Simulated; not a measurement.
Someone proposes this structure and relaxes it. C2H4OSi2, drawn as c1oc[siH][siH]1.

```xyz
9

O     -0.6691    -1.3240    -0.0288
C     -1.3853    -0.2105    -0.0959
Si    -0.5016     1.2839    -0.0542
Si     1.3300     0.3552     0.0899
C      0.6508    -1.2429     0.0643
H     -2.4635    -0.2400    -0.1725
H     -0.9467     2.6842    -0.1061
H      2.7201     0.8249     0.1824
H      1.2653    -2.1308     0.1209
```
Charge 0, spin multiplicity 1.

Level of theory: PBE0/def2-TZVP, restricted as run.

After 8 energy evaluations the energy has fallen by 10.6 kcal/mol and the intended bonds are there. The end point (C2v): first-order saddle, 112i cm⁻¹. The lowest imaginary mode moves mainly H7, H8, H6, H9. The symmetry of the start probably held the run here.
Followed downhill from there, the structure relaxes by a further 0.28 kcal/mol and now the bonds are those of the previous point (now against before: another conformation, C–Si–Si–H torsions 154° against 180°). The end point (C2): minimum.

Final geometry:
```xyz
9

O     -0.6397    -1.2658    -0.0275
C     -1.3621    -0.1396    -0.1474
Si    -0.5251     1.4050     0.0858
Si     1.4438     0.4128    -0.0462
C      0.6931    -1.1841     0.1186
H     -2.4127    -0.3623    -0.2867
H     -1.1545     2.6636    -0.3597
H      2.8224     0.6367     0.4315
H      1.1348    -2.1664     0.2317
```

Another start of this set ends 84.3 kcal/mol lower at this level (bonds 1 C–C, 2 C–H, 2 C–Si, 2 H–Si, 2 O–Si; Cs). Bonds are judged by distance (1.2 times the sum of covalent radii, 1.32 for bridging hydrogen, 1.5 where pieces are held stiffly; atoms across a flat four-ring of two O, N, S or halogen bridges, and doubly bridged s-block atoms, are not joined).
